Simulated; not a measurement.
Reactions of C₂H₈AlClSi, SMILES `C[CH2][Al]([SiH3])[Cl]`.

Isolated molecules relaxed with PBE0-D4/def2-TZVP; ΔE leaves out vibrations. CBS: MP2 limit from def2 TZ/QZ plus the TZ coupled-cluster correction, frozen cores. This one scheme is used for every species. Functionals use def2-TZVPP. B3LYP here is the variant with VWN-RPA as its local correlation; programs differ in this. For Ge outer-core shells are correlated without core-valence functions, which leaves a few kJ/mol of doubt a bond. Scalar relativity is left out up to krypton. Each species was taken in one conformer, which may not be the lowest. Close contacts that the SMILES don't draw, and that count in the energies: Cl···Al 2.46 Å in `C[SiH2][AlH][CH2]Cl`.

```json
{"reaction": "`C[CH2][Al]([SiH3])[Cl]` + `[Cl][Al]([Cl])[Cl]` → `C[CH2][Al]([Cl])[Cl]` + `[SiH3][Al]([Cl])[Cl]`", "ωB97M-V (kJ/mol)": "-20", "B3LYP-D4 (kJ/mol)": "-20", "CCSD(T)/CBS(def2) (kJ/mol)": "-18"}
{"reaction": "`C[CH2][Al]([SiH3])[Cl]` + `C[O][GeH]` → `C[CH2][Ge][O]C` + `[SiH3][AlH][Cl]`", "ωB97M-V (kJ/mol)": "6", "B3LYP-D4 (kJ/mol)": "5", "CCSD(T)/CBS(def2) (kJ/mol)": "-2"}
{"reaction": "`C[CH2][Al]([SiH3])[Cl]` + H₂ → `C[CH2][AlH][SiH3]` + HCl", "ωB97M-V (kJ/mol)": "158", "B3LYP-D4 (kJ/mol)": "158", "CCSD(T)/CBS(def2) (kJ/mol)": "160"}
{"reaction": "`C[CH2][Al]([SiH3])[Cl]` + `CSS[SiH3]` → `[CH3][Al]([SiH3])[Cl]` + `CCSS[SiH3]`", "ωB97M-V (kJ/mol)": "-22", "B3LYP-D4 (kJ/mol)": "-22", "CCSD(T)/CBS(def2) (kJ/mol)": "-23"}
{"reaction": "`C[CH2][Al]([SiH3])[Cl]` + HCl → `[SiH3][Al]([Cl])[Cl]` + `CC`", "ωB97M-V (kJ/mol)": "-176", "B3LYP-D4 (kJ/mol)": "-177", "CCSD(T)/CBS(def2) (kJ/mol)": "-177"}
{"reaction": "`C[CH2][Al]([SiH3])[Cl]` + `BCl` → `C[CH2][AlH][SiH3]` + `ClBCl`", "ωB97M-V (kJ/mol)": "86", "B3LYP-D4 (kJ/mol)": "86", "CCSD(T)/CBS(def2) (kJ/mol)": "89"}
{"reaction": "`C[CH2][Al]([SiH3])[Cl]` + H₂ → `[SiH3][AlH][Cl]` + `CC`", "ωB97M-V (kJ/mol)": "-26", "B3LYP-D4 (kJ/mol)": "-28", "CCSD(T)/CBS(def2) (kJ/mol)": "-26"}
{"reaction": "`C[CH2][Al]([SiH3])[Cl]` + H₂O → `[OH][Al]([SiH3])[Cl]` + `CC`", "ωB97M-V (kJ/mol)": "-154", "B3LYP-D4 (kJ/mol)": "-157", "CCSD(T)/CBS(def2) (kJ/mol)": "-152"}
{"reaction": "`C[CH2][Al]([SiH3])[Cl]` → `C[SiH2][AlH][CH2]Cl`", "ωB97M-V (kJ/mol)": "177", "B3LYP-D4 (kJ/mol)": "180", "CCSD(T)/CBS(def2) (kJ/mol)": "181"}
{"reaction": "`C[CH2][Al]([SiH3])[Cl]` → `C[SiH](C)[AlH][Cl]`", "ωB97M-V (kJ/mol)": "-42", "B3LYP-D4 (kJ/mol)": "-41", "CCSD(T)/CBS(def2) (kJ/mol)": "-41"}
```

Largest T1 diagnostic: 0.016, for `C[O][GeH]`.

Wall-clock times of runs on species here (2 to 13 atoms): PBE0-D4/def2-TZVPP single point (20 runs), 0.05 to 12 s each on 2 to 4 threads, plus one NVIDIA H100 GPU for one of the runs; B97M-V/def2-TZVPP single point (17 runs), 0.15 to 25 s each on 2 to 4 threads, plus one NVIDIA H100 GPU for one of the runs; PBE0-D4/def2-TZVP relaxation (20 runs), 0.15 s to 2.7 min each on 2 to 4 threads, plus one NVIDIA H100 GPU for one of the runs; PBE0-D4/def2-TZVP vibrational analysis (17 runs), 0.15 s to 9.5 min each on 2 to 4 threads, plus one NVIDIA H100 GPU for one of the runs. They ran on various AMD EPYC, Arm Neoverse and Intel Xeon processors (where recorded). Some hosts and some GPUs were shared, and the program was a development build.
